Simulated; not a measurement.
Species: neutral radon. Configuration: [Rn].

Calculated with a radial shooting solver on a logarithmic mesh with Libxc functionals: Dirac Kohn-Sham, PBE, spin-unpolarised, spherical densities, finite nucleus; Fermi nuclear charge, rms radius 5.6915 fm.

Energy parts (hartree):
part                       energy
total                 -23611.9894
kinetic                27969.9541
electron-nucleus      -60152.6695
Hartree                 8994.9909
exchange-correlation    -424.2650

Orbitals (lengths in bohr, moments of r in powers of bohr):
[
 {"orbital": "1s1/2", "occ.": "2", "eigenvalue (hartree)": "-3614.482", "<r>": "0.01505"},
 {"orbital": "2s1/2", "occ.": "2", "eigenvalue (hartree)": "-657.5920", "<r>": "0.06253"},
 {"orbital": "2p1/2", "occ.": "2", "eigenvalue (hartree)": "-633.0428", "<r>": "0.05103"},
 {"orbital": "2p3/2", "occ.": "4", "eigenvalue (hartree)": "-531.9664", "<r>": "0.06045"},
 {"orbital": "3s1/2", "occ.": "2", "eigenvalue (hartree)": "-161.2441", "<r>": "0.1626"},
 {"orbital": "3p1/2", "occ.": "2", "eigenvalue (hartree)": "-150.0244", "<r>": "0.1532"},
 {"orbital": "3p3/2", "occ.": "4", "eigenvalue (hartree)": "-127.1642", "<r>": "0.1703"},
 {"orbital": "3d3/2", "occ.": "4", "eigenvalue (hartree)": "-108.8204", "<r>": "0.1475"},
 {"orbital": "3d5/2", "occ.": "6", "eigenvalue (hartree)": "-104.0337", "<r>": "0.1526"},
 {"orbital": "4s1/2", "occ.": "2", "eigenvalue (hartree)": "-38.42693", "<r>": "0.3565"},
 {"orbital": "4p1/2", "occ.": "2", "eigenvalue (hartree)": "-33.46588", "<r>": "0.3563"},
 {"orbital": "4p3/2", "occ.": "4", "eigenvalue (hartree)": "-27.72013", "<r>": "0.3915"},
 {"orbital": "4d3/2", "occ.": "4", "eigenvalue (hartree)": "-19.65994", "<r>": "0.3924"},
 {"orbital": "4d5/2", "occ.": "6", "eigenvalue (hartree)": "-18.58932", "<r>": "0.4034"},
 {"orbital": "4f5/2", "occ.": "6", "eigenvalue (hartree)": "-8.06928", "<r>": "0.4044"},
 {"orbital": "4f7/2", "occ.": "8", "eigenvalue (hartree)": "-7.81055", "<r>": "0.4102"},
 {"orbital": "5s1/2", "occ.": "2", "eigenvalue (hartree)": "-7.36806", "<r>": "0.7699"},
 {"orbital": "5p1/2", "occ.": "2", "eigenvalue (hartree)": "-5.56887", "<r>": "0.8116"},
 {"orbital": "5p3/2", "occ.": "4", "eigenvalue (hartree)": "-4.36849", "<r>": "0.8956"},
 {"orbital": "5d3/2", "occ.": "4", "eigenvalue (hartree)": "-1.78543", "<r>": "1.058"},
 {"orbital": "5d5/2", "occ.": "6", "eigenvalue (hartree)": "-1.62312", "<r>": "1.093"},
 {"orbital": "6s1/2", "occ.": "2", "eigenvalue (hartree)": "-0.79667", "<r>": "1.869"},
 {"orbital": "6p1/2", "occ.": "2", "eigenvalue (hartree)": "-0.38005", "<r>": "2.235"},
 {"orbital": "6p3/2", "occ.": "4", "eigenvalue (hartree)": "-0.24955", "<r>": "2.596"}
]

The highest occupied level is 6p3/2 at -6.791 eV. The electron density at the nucleus is 3.76e+06 e/bohr^3. Summed over all electrons, <r^2> = 76.47 bohr^2, which gives a Langevin (diamagnetic) susceptibility term of -60.6 x 10^-6 cm^3/mol. The density falls to 0.001 e/bohr^3 at r = 4.58 bohr.

Run time: the calculation behind this took 0.18 s (wall time) on one thread (processor not recorded).
